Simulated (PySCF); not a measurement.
Members of one family of related compounds. Computed, not measured: PySCF, TDDFT PBE0/def2-SVPD, vertical, gas phase, core orbitals frozen in the response. Geometries: PBE0-D3(BJ)/def2-SVP; one conformer of each isolated species. Triplets are in the Tamm–Dancoff approximation. 'Strongest' means the level of largest summed f among the lowest 10 singlets; it needn't be the same kind of state in each.

Task: Rank by computed lowest singlet excitation energy, highest first.
A. `FB(F)C=S`
B. `FC(F)OC=S`
C. `C[S@@](=O)C=S`
D. `S=CC1CC1`

Result: B (3.28 eV), D (2.57 eV), C (2.18 eV), A (1.57 eV).

```csv
SMILES,S1 (eV),strongest (eV),α (au),LUMO (eV),gap (eV),S1 mainly
FC(F)OC=S,3.28,5.89,52.0,-2.33,5.12,H→L (100%)
S=CC1CC1,2.57,5.38,72.1,-2.04,4.35,H→L (100%)
C[S@@](=O)C=S,2.18,5.83,73.9,-3.30,3.70,H→L (83%)
FB(F)C=S,1.57,5.88,45.8,-3.72,3.36,H→L (100%)
```

H and L stand for HOMO and LUMO.

Run times: 4 timed runs behind this (TDDFT PBE0/def2-SVPD; inputs of 6 to 11 atoms) took 19 to 69 s of wall time each, on one thread (processor not recorded).
